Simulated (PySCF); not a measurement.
ZrCp2Cl2, C₁₀H₁₀Cl₂Zr (singlet state).
Bonds: Zr1–C2, Zr1–C3, Zr1–C4, Zr1–C5, Zr1–C6, Zr1–C12, Zr1–C13, Zr1–C14, Zr1–C15, Zr1–C16, Zr1–Cl22, Zr1–Cl23, C2–C3, C2–C6, C3–C4, C4–C5, C5–C6, C12–C13, C12–C16, C13–C14, C14–C15, C15–C16. Hydrogens: H7 on C2; H8 on C3; H9 on C4; H10 on C5; H11 on C6; H17 on C12; H18 on C13; H19 on C14; H20 on C15; H21 on C16.

Method: PySCF, PBE0-D3(BJ)/def2-SVP geometry optimisation, gas phase, def2 core potentials past Kr; density fitting, grid level 1; the optimiser is geomeTRIC in internal coordinates, started from a GFN2-xTB structure with every atom displaced at random (about 0.03 Å).

Step 0: E = -36827.9355 eV
```
atom  x, y, z in Å  |  force x, y, z in eV/Å
Zr1     0.7547   -0.0777    0.0132   -2.949   1.837  -0.467
C2     -1.3350    0.1738    1.4420    1.200   0.666   0.984
C3     -0.4644    1.1754    1.8406    3.869  -0.049   1.837
C4      0.8196    0.5352    2.4210   -6.013  -1.982  -2.166
C5      0.5004   -0.8824    2.3094    1.617   1.663   1.883
C6     -0.7531   -1.0644    1.7053   -0.203  -1.830   0.335
H7     -2.3061    0.3565    1.1206   -1.866   0.195  -0.993
H8     -0.5405    2.2675    1.8693   -0.423  -0.210  -0.438
H9      1.5474    1.0302    2.9850    1.525   0.723   0.530
H10     1.1397   -1.6374    2.7904   -0.259  -0.044  -0.578
H11    -1.2604   -2.0476    1.6319    0.377   0.554  -0.278
C12    -1.1546   -0.6157   -1.5086   -2.983   2.211   0.708
C13    -0.0744   -1.1331   -2.1052    2.828  -2.288  -1.084
C14     0.7982   -0.0820   -2.4431    2.804  -1.744  -2.152
C15     0.1649    1.0855   -2.1625   -1.032   3.971  -0.136
C16    -1.0667    0.8370   -1.5533   -0.210  -1.980  -0.065
H17    -2.0537   -1.1469   -1.2684   -0.459  -0.431   0.531
H18     0.1711   -2.1962   -2.2494   -0.195   0.335   0.100
H19     1.7899   -0.2034   -2.9764   -1.169   0.198   0.801
H20     0.4424    2.1333   -2.4130    0.380  -0.852   0.233
H21    -1.9050    1.5034   -1.3818    0.183   0.300   0.387
Cl22    2.3183    1.6299   -0.0139    0.955   1.284   0.017
Cl23    2.3247   -1.6510   -0.0748    2.025  -2.527   0.010
```

Problem. Estimate the geometry and energy of step 1. (The exact step hangs on the optimiser's Hessian estimate; all steps are aligned on step 0, rigid shifts and turns removed.)

Solution. E = -36829.2347 eV, largest force 1.675 eV/Å
```
atom  x, y, z in Å  |  force x, y, z in eV/Å
Zr1     0.7469   -0.0698    0.0083   -0.286   0.603  -0.553
C2     -1.3415    0.1852    1.4773   -0.547   0.115  -0.088
C3     -0.4448    1.1780    1.8725    1.560  -0.240   0.560
C4      0.7241    0.5156    2.4041   -1.012   0.146   0.592
C5      0.4893   -0.8786    2.3579    0.402   0.658   0.468
C6     -0.7604   -1.0783    1.7364   -0.173  -0.427   0.128
H7     -2.3499    0.3741    1.1066    0.120  -0.139  -0.208
H8     -0.5201    2.2647    1.8710   -0.312  -0.028  -0.295
H9      1.5051    1.0376    2.9520    0.330  -0.109  -0.330
H10     1.1437   -1.6285    2.7993    0.017  -0.116  -0.290
H11    -1.2390   -2.0497    1.6253   -0.040  -0.011  -0.249
C12    -1.1934   -0.6136   -1.5173   -0.314   0.773  -0.239
C13    -0.0580   -1.1498   -2.1330    0.841  -0.155  -0.013
C14     0.8111   -0.0816   -2.4998   -0.211  -0.377  -0.325
C15     0.1591    1.1258   -2.1998   -0.603   0.358   0.293
C16    -1.0650    0.8220   -1.5611   -0.118  -0.958  -0.239
H17    -2.0935   -1.1558   -1.2219    0.194  -0.013   0.204
H18     0.1902   -2.2024   -2.2604   -0.088  -0.049   0.032
H19     1.7704   -0.1926   -2.9928    0.194   0.002   0.024
H20     0.4680    2.1467   -2.4158    0.348  -0.089   0.058
H21    -1.8824    1.5010   -1.3295    0.200   0.230   0.289
Cl22    2.3736    1.7372   -0.0222   -0.243  -0.113   0.068
Cl23    2.4239   -1.7977   -0.0788   -0.259  -0.062   0.113
```

The energy changes by -1.2992 eV. The first-order estimate −F·Δx gives -2.4139 eV and the mean of the old and new forces, exact on a quadratic surface, -1.3108 eV. The step makes an angle of 53° with the force vector and moves no atom by more than 0.177 Å.

What follows is the cost of the whole optimisation. Hardware: one thread, Arm Neoverse N1 (aarch64), no GPU, shared host with 64 logical CPUs at a one-minute load of 58. Cost: 25 min wall, 1.7 GiB resident at most.
